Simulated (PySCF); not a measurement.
C2H5FO2Si. Atoms are numbered in the order given.

```xyz
11

F     -1.6575     0.0148     0.0000
C     -0.2896     0.0696     0.0000
Si     0.4292    -1.7198     0.0000
O      0.1789     0.9166    -1.0233
C      0.6653     1.7779     0.0000
O      0.1789     0.9166     1.0233
H      1.9122    -1.6018     0.0000
H     -0.0401    -2.4220    -1.2237
H     -0.0401    -2.4220     1.2237
H      1.7668     1.8612     0.0000
H      0.1929     2.7777     0.0000
```
Charge 0, spin multiplicity 1.

Geometry optimised at B3LYP-D3(BJ)/def2-SVP. This is a generated structure with no PubChem entry under its InChIKey; it may be hypothetical.

Method: PBE0/pcSseg-1 (PySCF).

GIAO shieldings, no solvent; atoms alike by connectivity are averaged. δ = σ(ref) − σ: ¹⁹F against CFCl3 (σ = 167.2 ppm); ¹³C against TMS (σ = 186.3 ppm); ²⁹Si against TMS (σ = 352.7 ppm); ¹⁷O against H2O (σ = 334.2 ppm); ¹H against TMS (σ = 31.56 ppm), references at their B3LYP-D3(BJ)/def2-TZVP geometries, non-relativistic.

Question: Estimate the chemical shifts. (An estimate is asked for; the answer gives what the named calculation found.)

Answer: 
| nucleus | atoms | count | δ (ppm) |
|---|---|---|---|
| ¹⁹F | F1 | 1 | -44.1 |
| ¹³C | C2 | 1 | 144.4 |
| ¹³C | C5 | 1 | 107.5 |
| ²⁹Si | Si3 | 1 | -71.6 |
| ¹⁷O | O4, O6 | 2 | 130.1 |
| ¹H | H10, H11 | 2 | 6.45 |
| ¹H | H7, H8, H9 | 3 | 4.22 |
